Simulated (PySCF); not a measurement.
HS2 (SMILES [S]S), doublet, geometry from GFN2-xTB. Base run: CAMB3LYP/6-31G in PySCF.

The PySCF input:
```python
from pyscf import gto, scf, dft

mol = gto.Mole()
mol.atom = '''
    S     0.91067831   -0.45184823   -0.02081956
    S    -0.80573747    0.48637639    0.01910795
    H    -1.67905351   -0.55245053    0.02738580
'''
mol.basis = '6-31g'
mol.spin = 1
mol.verbose = 4
mol.build()

mf = dft.UKS(mol)
mf.xc = 'camb3lyp'
mf.kernel()
```

Variants of this job, named by their change:

| change | ΔE vs base (eV) | <S^2> | SCF cycles | dipole (D) |
|---|---|---|---|---|
| base | 0.00 | 0.752 | 10 | 1.97 |
| charge = -1; multiplicity = 1 | -1.54 | 0.000 | 9 | - |
| charge = 1; multiplicity = 1 | 9.95 | 0.000 | 9 | - |
| charge = 0; multiplicity = 4; reference = restricted open-shell | 4.37 | 3.750 | 10 | 1.58 |
| charge = 2; multiplicity = 2 | 27.51 | 1.044 | 25 | - |
| charge = 0; multiplicity = 4 | 4.34 | 3.754 | 12 | 1.58 |
| charge = 0; multiplicity = 6 | 12.02 | 8.752 | 10 | 2.26 |
| charge = 1; multiplicity = 3 | 9.82 | 2.004 | 11 | - |
| reference = restricted open-shell | 0.01 | 0.750 | 9 | 1.96 |

Open shells are given as the SCF converged; they aren't shown to be the lowest states, and a large step between rows can be another state.

All states are at the same geometry, so the differences are vertical. Another spin state of an ion may lie lower. Anions depend strongly on diffuse functions, and one that lies above the neutral species isn't bound at this level. A row whose <S^2> is well above S(S+1) is a mixture of spin states.
